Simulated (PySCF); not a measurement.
Species: C4H9NO2.
Atom-mapped SMILES: `[CH3:1][C:2]([CH3:3])([CH3:4])[N+:5](=[O:6])[O-:7]` (hydrogens: H8, H9, H10 on C1; H11, H12, H13 on C3; H14, H15, H16 on C4)

The geometry is computed with GFN2-xTB (gas phase).

**Question.** Give the optimised bond lengths and angles.

**Answer.** 
```json
{"bond": "C1–C2, C2–C3, C2–C4", "length (Å)": "1.525"}
{"bond": "C2–N5", "length (Å)": "1.500"}
{"bond": "N5=O6, N5–O7", "length (Å)": "1.207"}
{"bond": "C1–H8 and 8 like bonds", "length (Å)": "1.087"}
```

Bonds in one row agree within 0.01 Å and their mean is given. A selection of angles:
```json
{"angle": "C2–C1–H8", "degrees": "109.9"}
{"angle": "C2–C1–H9", "degrees": "110.7"}
{"angle": "H8–C1–H9", "degrees": "108.5"}
{"angle": "C1–C2–C3", "degrees": "111.0"}
{"angle": "C1–C2–N5", "degrees": "106.2"}
{"angle": "C4–C2–N5", "degrees": "109.2"}
{"angle": "H15–C4–H16", "degrees": "108.1"}
{"angle": "C2–N5–O6", "degrees": "118.5"}
{"angle": "O6–N5–O7", "degrees": "125.0"}
```

Dihedral angles: C1–C2–N5–O6 120° (anticlinal).

Of the pairs four or more bonds apart, O7···H11 is among the closest relative to their van der Waals radii: 2.48 Å, 91 % of the sum of Bondi's values. N5 (nitro nitrogen) is planar (angles 125.0°, 118.5° and 116.6°, sum 360.0°, 0.00 Å off the plane of its three neighbours).

Point group: Cs (every atom within 0.08 Å of its image). Stationary, but not proved a minimum.

The B3LYP/pcJ-1 indirect spin-spin coupling run behind this (16 atoms in its input) took 79 s of wall time on one thread (processor not recorded).
